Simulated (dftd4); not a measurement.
H₄Al₂Br₄N₂, singlet, at a GFN2-xTB geometry (such geometries of metal compounds can be far from the true shape); D4 for hf (dftd4).

dftd4 was given this input:
```
$ dftd4 mol.xyz --func hf --charge 0 --json dftd4.json --noedisp

# file mol.xyz
12

Al     1.39388272    -0.03933318    -0.06067796
Al    -1.39334171     0.03951266     0.07194146
N      0.03942794     1.40161645    -0.00465320
H      0.01825740     2.02303642    -0.81903963
H      0.09563557     2.02841599     0.80399711
Br     2.51534429    -0.03656274     1.88518631
Br     2.28472899    -0.09935399    -2.12116057
N     -0.03755230    -1.40099420     0.04370314
H     -0.09356366    -2.04801947    -0.74879749
H     -0.01506056    -2.00168501     0.87353261
Br    -2.32318790     0.10031112     2.11540937
Br    -2.47761199     0.03536455    -1.89456277
```

Task: What does dftd4 print? Leave out banner, timings and long lists.

Result: 
```
                    ____  _____ _____     ____  _  _
      -------------|  _ \|  ___|_   _|---|  _ \| || |------------
     |             | | | | |_    | | ___ | | | | || |_           |
     |             | |_| |  _|   | ||___|| |_| |__   _|          |
     |             |____/|_|     |_|     |____/   |_|            |
     |             ===================================           |
     |            E. Caldeweyher, S. Ehlert & S. Grimme          |
     |          Mulliken Center for Theoretical Chemistry        |
     |                    University of Bonn                     |
      -----------------------------------------------------------

Rational (Becke-Johnson) damping: hf-D4-ATM
---------------------
  s6         1.0000
  s8         1.6168
  s9         1.0000
  a1         0.4496
  a2         3.3574
 alp        16.0000
--------------------

Dispersion energy:      -5.8516195687618E-02 Eh

[Info] JSON dump of results written to 'dftd4.json'
```
